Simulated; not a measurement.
Reactions of `CC(C)CCS`.

Calculated with an electronic-structure code (gas phase, PBE0-D4/def2-TZVP geometries, no zero-point term in ΔE). CBS: MP2 limit from def2 TZ/QZ plus the TZ coupled-cluster correction, frozen cores. This one scheme is used for every species. DFT in def2-TZVPP. Elements past krypton have def2 core potentials. For Te outer-core shells are correlated without core-valence functions, which leaves a few kJ/mol of doubt a bond. Scalar relativity is left out up to krypton. One conformer a species, not always the lowest.

```tsv
reaction	PBE0-D4 (kJ/mol)	r2SCAN-D4 (kJ/mol)	PBE-D4 (kJ/mol)
`CC(C)CCS` + NH₃ → `NCCS` + `CCC`	32	33	31
`CC(C)CCS` + `OC1(F)C=C1` → `COC1(F)C=C1` + `CCCCS`	47	45	45
`CC(C)CCS` + `BS` → `BSCS` + `CC(C)C`	7	6	2
`CC(C)CCS` + CH₃NH₂ → `CNC(C)C` + `CCS`	16	14	15
`CC(C)CCS` + `CO[Si](N)(F)Cl` → `CN[Si](F)(Cl)OC` + `CCCCS`	42	44	41
`CC(C)CCS` + CH₄ → `CCCS` + `CCC`	11	13	12
`CC(C)CCS` + `[AlH3]` → `CC(C)[CH2][AlH2]` + CH₃SH	-28	-31	-30
`CC(C)CCS` + `[OH][Zn][O][SiH3]` → `C[O][Zn][O][SiH3]` + `CCCCS`	67	66	66
`CC(C)CCS` + `[NH2][AlH2]` → `C[CH](C)[AlH][NH2]` + `CCS`	-14	-16	-17
`CC(C)CCS` + `O[SiH2][TeH]` → `C[Te][SiH2]O` + `CCCCS`	6	6	4
```

Task: Give the CCSD(T)/CBS values in the same order. (Best estimate.)

Result: the program gave: 39, 49, 10, 19, 46, 15, -25, 73, -10, 2 kJ/mol.

Largest T1 diagnostic: 0.016, for `[OH][Zn][O][SiH3]`.

Wall times of runs on species here: PBE0-D4/def2-TZVP vibrational analysis (21 runs), 1.7 s to 8.3 min each. They ran on 2 to 4 threads of various AMD EPYC, Arm Neoverse and Intel Xeon processors (where recorded), plus one NVIDIA H100 GPU for 2 of the runs. Some shared hosts and GPUs; development build.
